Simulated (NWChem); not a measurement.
```tsv
	SMILES	formula	geometry optimised at
A	[SiH3]I	SiH3I	PBE0/def2-SVP
B	[SiH3][Si]([SiH3])([SiH3])[SiH3]	Si5H12	PBE0/def2-SVP
C	O=P(O)(O)O	H3PO4	PBE0/def2-SVP
D	[F][Pb][Cl]	PbClF, singlet	PBE0/def2-SVP
```

Q: Rank by lowest singlet excitation energy, lowest first, as NWChem gives it at PBE/def2-SVP, full TDDFT; def2 core potentials past Kr. Flexible species stand in one conformer each, which need not be the lowest.

A: D (3.46 eV), A (5.18 eV), B (6.09 eV), C (6.70 eV)
